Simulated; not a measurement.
Reactions of `CBNC[SiH3]`.

Program: an electronic-structure code. Geometries: PBE0-D4/def2-TZVP. ΔE: electronic, gas phase. CBS: MP2 limit from def2 TZ/QZ plus the TZ coupled-cluster correction, frozen cores. This one scheme is used for every species. Functionals use def2-TZVPP. Each species was taken in one conformer, which may not be the lowest.

| reaction | ωB97M-V (eV) |
| --- | --- |
| `CBNC[SiH3]` + `N=C[O][AlH2]` → `[AlH2][O]/C=N\[SiH3]` + `CBNC` | -0.62 |
| `CBNC[SiH3]` + `B[SiH2]O` → `B[SiH2]OC[SiH3]` + `CBN` | 0.22 |
| `CBNC[SiH3]` + `O=C(O)O` → `CBOC(=O)O` + `NC[SiH3]` | 0.35 |
| `CBNC[SiH3]` + `[SiH3]S` → `CBS[SiH3]` + `NC[SiH3]` | 0.61 |
| `CBNC[SiH3]` + `O=CO` → `CBOC=O` + `NC[SiH3]` | 0.40 |
| `CBNC[SiH3]` + `CN[SiH2]Cl` → `CN([SiH3])[SiH2]Cl` + `CBNC` | -0.67 |
| `CBNC[SiH3]` + H₂O → `CBNCO` + SiH₄ | 0.42 |
| `CBNC[SiH3]` + `NCF` → `CBNCF` + `NC[SiH3]` | 0.16 |
| `CBNC[SiH3]` + `B[SiH2]C` → `B[SiH](C)[SiH3]` + `CBNC` | -0.21 |
| `CBNC[SiH3]` + `CB(C)N` → `CB(C)N[SiH3]` + `CBNC` | -0.55 |

Q: Give the CCSD(T)/CBS values in the same order. (Estimate.)

A: the program gave: -0.62, 0.26, 0.34, 0.58, 0.39, -0.70, 0.49, 0.16, -0.25, -0.57 eV.

Largest T1 diagnostic: 0.016, for `O=CO`.

Wall times of runs on species here (3 to 15 atoms): PBE0-D4/def2-TZVPP single point (25 runs), 0.2 to 5.5 s each; CCSD(T)/def2-TZVPP single point (25 runs), 0.3 s to 14 min each. They ran on 2 to 4 threads of various AMD EPYC, Arm Neoverse and Intel Xeon processors (where recorded). Some hosts were shared with other jobs. The program was a development build.
